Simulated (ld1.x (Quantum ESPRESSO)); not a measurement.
# revPBE PAW dataset for Md, scalar-relativistic all-electron reference.

Input for ld1.x (Quantum ESPRESSO) 7.5:

```
&input
   title='Md', zed=101., rel=1, dft='REVPBE', iswitch=3,
   config='[Rn] 5f13 6d0 7s1.5 7p0',
   nld=4, rlderiv=3.50, eminld=-7.0, emaxld=5.0, deld=0.02
 /
 &inputp
   pseudotype=3, lpaw=.true., tm=.true., lloc=-1, rcloc=2.05,
   nlcc=.true., new_core_ps=.true., rcore=0.30,
   which_augfun='PSQ', rmatch_augfun_nc=.true.,
   file_pseudopw='Md.UPF', file_wfcaegen='ae.wfc', file_wfcncgen='nc.wfc', file_beta='beta', file_chi='chi', file_wfcusgen='us.wfc'
 /
8
6S  1  0   2.00   0.00  1.55  1.70  0.0
7S  2  0   1.50   0.00  1.55  1.70  0.0
6P  2  1   6.00   0.00  2.20  2.50  0.0
7P  3  1   0.00   0.00  2.20  2.50  0.0
6D  3  2   0.00   0.00  2.40  3.20  0.0
6D  3  2   0.00   1.85  2.40  3.20  0.0
5F  4  3  13.00   0.00  0.30  0.35  0.0
5F  4  3   0.00  -0.35  0.30  0.35  0.0
 &test
   configts(1)='5f13 6s2 6p6 6d0 7s1.5 7p0'
 /
```

Command:

```bash
ld1.x < Md.in > Md.out
```

Resulting log (shortened: banner, matrices, multipoles, cross overlaps and the repeated all-electron block are left out):

```
[... start of the log left out ...]
     s(7S/7S) =  1.000000  <r> =   3.6274  <r2> =   14.9331  r(max) =   3.0722
     s(7P/7P) =  1.000000  <r> =   5.5645  <r2> =   35.2564  r(max) =   4.6408

     ------------------------ End of All-electron run ------------------------

     --------------------- Generating PAW atomic setup --------------------

      Generating local potential from pseudized AE potential:
      Matching radius rcloc =   2.0500

      Local pseudo, rcloc= 2.034 Estimated cut-off energy=     6.03 Ry

      Computing core charge for nlcc:

       r > 0.30 : true rho core
      Core charge pseudized with two Bessel functions
      Integrated core pseudo-charge :  60.17
      Wfc-us  6S rcutus= 1.707  Estimated cut-off energy=    18.35 Ry
      Wfc-us  7S rcutus= 1.707  Estimated cut-off energy=    34.50 Ry
      Wfc-us  6P rcutus= 2.484  Estimated cut-off energy=    13.85 Ry
      Wfc-us  7P rcutus= 2.484  Estimated cut-off energy=    25.47 Ry
      Wfc-us  6D rcutus= 3.190  Estimated cut-off energy=    11.12 Ry
      Wfc-us  6D rcutus= 3.190  Estimated cut-off energy=     9.98 Ry
      Wfc-us  5F rcutus= 0.353  Estimated cut-off energy=  1649.61 Ry
      Wfc-us  5F rcutus= 0.353  Estimated cut-off energy=  1654.42 Ry

     Required augmentation: PSQ   radius:    3.200000
     Message from routine find_qi:
     qmax not found

 %%%%%%%%%%%%%%%%%%%%%%%%%%%%%%%%%%%%%%%%%%%%%%%%%%%%%%%%%%%%%%%%%%%%%%%%%%%%%%
     Error in routine compute_q_3bess (1):
     problem with the q_i coefficients
 %%%%%%%%%%%%%%%%%%%%%%%%%%%%%%%%%%%%%%%%%%%%%%%%%%%%%%%%%%%%%%%%%%%%%%%%%%%%%%

     stopping ...
```

The run stopped because no Bessel wave vectors were found for the pseudised augmentation function at its matching radius.

The run took about 0.26 s on one core of a shared server CPU.
